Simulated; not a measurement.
Values are calculated unless marked as measured or tabulated.
At76+, configuration [He] 2s2 2p5.

Code: a radial shooting solver on a logarithmic mesh with Libxc functionals. Model: non-relativistic Kohn-Sham, TPSS, spin-polarised, spherical densities, point nucleus; open shells are filled with parallel spins first (spin-orbit coupling, left out, can overturn this in heavy ions); meta-GGA in the generalised Kohn-Sham scheme; relativity is left out, which matters for an element this heavy.

Energy parts (hartree):
| part | energy |
|---|---|
| total | -12951.7538 |
| kinetic | 12951.3719 |
| electron-nucleus | -26486.9341 |
| Hartree | 713.8016 |
| exchange-correlation | -129.9932 |

Orbitals (lengths in bohr, moments of r in powers of bohr; r(max) is where P^2 peaks):
orbital  occ.  eigenvalue (hartree)       <r^4>   r(max)
1s up       1             -3411.093   4.482e-07  0.01181
1s down     1             -3410.464   4.479e-07  0.01181
2s up       1             -790.1045  0.00006451  0.06333
2s down     1             -789.1348  0.00006467  0.06335
2p up       3             -776.1897  0.00003960  0.04897
2p down     2             -775.0072  0.00003972  0.04899

The highest occupied level is 2p down at -21089 eV. Virial ratio -V/T = 2.00003. The spin density at the nucleus is 15.15 e/bohr^3 (1s -28.29, 2s 43.44).

Cost: the run behind this needed 0.05 s on one thread (processor not recorded).
